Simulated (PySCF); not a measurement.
**A survey of 17O NMR shifts**

In vacuum, equivalent nuclei averaged, one computed conformer, non-relativistic Hamiltonian. σ from GIAO-PBE0/pcSseg-1; geometry from GFN2-xTB; PySCF 2.14.0 with density-fitted response routines.

Shieldings were converted by a linear fit to measured shifts: 17O: δ = 266.70 − 0.911σ (rms 10.7 ppm, 155 shifts, 12.2 ppm with the 3 outliers that the fit left out vs liquid water, solution or neat liquid). A few per cent of atoms miss by over 2 rms, more outside the fitted compound classes.

Task: Give the 17O shifts of `CC(C)C1=C(F)C[P@H](=O)C1`, `COC[Si@@H]1COC=C[C@H]1F`, `CC(=O)/C=C(\CCF)[SiH2]O`, `O=Cc1nnc(C(F)(F)F)o1`, `C=C/C(C)=C/OC(F)F`.

Result: 
```csv
compound,environment,δ (ppm)
CC(C)C1=C(F)C[P@H](=O)C1,P=O oxygen,60.0
[CH3:1][O:2][CH2:3][Si@@H:4]1[CH2:5][O:6][CH:7]=[CH:8][C@H:9]1[F:10],O6: ether oxygen,52.4
[CH3:1][O:2][CH2:3][Si@@H:4]1[CH2:5][O:6][CH:7]=[CH:8][C@H:9]1[F:10],O2: ether oxygen,-37.8
[CH3:1][C:2](=[O:3])/[CH:4]=[C:5](\[CH2:6][CH2:7][F:8])[SiH2:9][OH:10],O3: ketone oxygen,577.4
[CH3:1][C:2](=[O:3])/[CH:4]=[C:5](\[CH2:6][CH2:7][F:8])[SiH2:9][OH:10],"O10: oxygen bonded to Si, H",-26.8
[O:1]=[CH:2][c:3]1[n:4][n:5][c:6]([C:7]([F:8])([F:9])[F:10])[o:11]1,O1: aldehyde oxygen,621.8
[O:1]=[CH:2][c:3]1[n:4][n:5][c:6]([C:7]([F:8])([F:9])[F:10])[o:11]1,O11: aromatic ring oxygen,259.2
C=C/C(C)=C/OC(F)F,ether oxygen,119.8
```

Task: Match the shifts 311.3, 160.8, 120.1, 81.5, 21.9 ppm to `FC[C@@H]1COC=C[C@@H]1F`, `CCC[C@@H](C)OCC`, `C/C=C/C(F)=C\S(C)(=O)=O`, `O=C=C(CF)CCCF`, `C=CC/C=C/OC(F)F`.

Result: 311.3: O=C=C(CF)CCCF (carbonyl oxygen); 160.8: C/C=C/C(F)=C\S(C)(=O)=O (S=O oxygen); 120.1: C=CC/C=C/OC(F)F (ether oxygen); 81.5: FC[C@@H]1COC=C[C@@H]1F (ether oxygen); 21.9: CCC[C@@H](C)OCC (ether oxygen).

Time and hardware: 10 timed runs behind this (PBE0/pcSseg-1 NMR shielding; inputs of 12 to 24 atoms) needed 23 s to 1.7 min of wall time each (median 49 s), on one thread of various Arm Neoverse processors (where recorded). Some hosts were shared, so the times are rough.
